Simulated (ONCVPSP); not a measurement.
## rubidium: ONCV pseudisation with PBE, scalar-relativistic reference atom.

Input for ONCVPSP 4.0.1:

```
# ATOM AND REFERENCE CONFIGURATION
# atsym  z   nc   nv     iexc    psfile
  Rb 37.00    8    1        4      upf
#
#   n    l    f
    1    0    2.00
    2    0    2.00
    2    1    6.00
    3    0    2.00
    3    1    6.00
    3    2   10.00
    4    0    2.00
    4    1    6.00
    5    0    0.50
#
# PSEUDOPOTENTIAL AND OPTIMIZATION
# lmax
    2
#
#   l,   rc,      ep,       ncon, nbas, qcut
    0    3.00    0.00    5    8    2.10
    1    2.85    0.13    4    7    3.20
    2    3.15    0.04    5   10    3.60
#
# LOCAL POTENTIAL
# lloc, lpopt,  rc(5),   dvloc0
    1    5    2.85    0.00
#
# VANDERBILT-KLEINMAN-BYLANDER PROJECTORs
# l, nproj, debl
    0    2    3.40
    1    0    2.90
    2    1    1.10
#
# MODEL CORE CHARGE
# icmod, fcfact, rcfact
    3    2.00    1.25
#
# LOG DERIVATIVE ANALYSIS
# epsh1, epsh2, depsh
   -2.00    5.00    0.02
#
# OUTPUT GRID
# rlmax, drl
    6.00    0.01
#
# TEST CONFIGURATIONS
# ncnf
    4
# nvcnf
#   n    l    f
    1
    5    0    1.00
#
    2
    5    0    0.00
    5    1    1.00
#
    2
    5    0    0.00
    4    2    1.00
#
    2
    5    0    0.50
    4    2    0.50
#
```

Command:

```bash
oncvpsp.x < Rb.dat > Rb.out
```

Resulting log (shortened: citation, most of the input echo, consistency checks and plot data are left out):

```
ONCVPSP  (Optimized Norm-Conservinng Vanderbilt PSeudopotential)
scalar-relativistic version 4.0.1

#   n    l    f        energy (Ha)
    1    0    2.00    -5.5258120E+02
    2    0    2.00    -7.3899841E+01
    2    1    6.00    -6.5521250E+01
    3    0    2.00    -1.1049766E+01
    3    1    6.00    -8.3624490E+00
    3    2   10.00    -3.9189916E+00
    4    0    2.00    -1.2698942E+00
    4    1    6.00    -6.8387366E-01
    5    0    0.50    -1.5144507E-01

Reference configufation results
  iterations    23
  all-electron total energy (Ha)   -2.98113843D+03

Begin loop to  construct optimized pseudo wave functions
and semi-local pseudopoentials for all angular momenta

   Wellstate for l =  0  n =  8
     eigenvalue =   3.2486
     asymptotic potential =   3.7486
     half-point radius =  4.9247

Calculating optimized projector #   1

 for l=   0

    Fraction of norm inside rc  0.125928
    Optimizing pswf for qcut=   2.11 a_B^-1,  ecut=   2.22 Ha

optimize: ERROR ps0norm > uunorm, code will stop
```

The run stopped because the continuity conditions at rc already need more norm inside rc than the all-electron wave has, so norm conservation cannot be met.

The run took about 0.34 s on one core of a shared server CPU.
